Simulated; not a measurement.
Kr, 36 electrons, occupied as [Kr].

Calculated with a radial shooting solver on a logarithmic mesh with Libxc functionals: Dirac Kohn-Sham, BLYP, spin-unpolarised, spherical densities, point nucleus.

Energy parts (eV):
| part | energy |
|---|---|
| total | -75945.025 |
| kinetic | 77994.458 |
| electron-nucleus | -183487.535 |
| Hartree | 32188.770 |
| exchange-correlation | -2640.717 |

Orbitals (lengths in bohr, moments of r in powers of bohr; r(max) is where P^2 peaks):
| orbital | occ. | eigenvalue (eV) | r(max) |
|---|---|---|---|
| 1s1/2 | 2 | -14156.61 | 0.02707 |
| 2s1/2 | 2 | -1863.823 | 0.1543 |
| 2p1/2 | 2 | -1684.599 | 0.1211 |
| 2p3/2 | 4 | -1630.729 | 0.1244 |
| 3s1/2 | 2 | -263.5046 | 0.4671 |
| 3p1/2 | 2 | -200.2519 | 0.4573 |
| 3p3/2 | 4 | -192.3256 | 0.4661 |
| 3d3/2 | 4 | -82.0372 | 0.4092 |
| 3d5/2 | 6 | -80.7336 | 0.4119 |
| 4s1/2 | 2 | -22.9279 | 1.335 |
| 4p1/2 | 2 | -9.5276 | 1.525 |
| 4p3/2 | 4 | -8.8844 | 1.558 |

The highest occupied level is 4p3/2 at -8.884 eV. Summed over all electrons, <r^2> = 39.47 bohr^2, which gives a Langevin (diamagnetic) susceptibility term of -31.3 x 10^-6 cm^3/mol. For comparison, the ionisation energy in NIST's Atomic Spectra Database is 14.000 eV (measured). In exact Kohn-Sham theory the highest level is minus the ionisation energy, but local and semilocal functionals leave it too shallow, through self-interaction and a potential that decays too fast; potentials with the right tail come closer.

The run behind this needed 0.08 s (wall time) on one thread (processor not recorded).
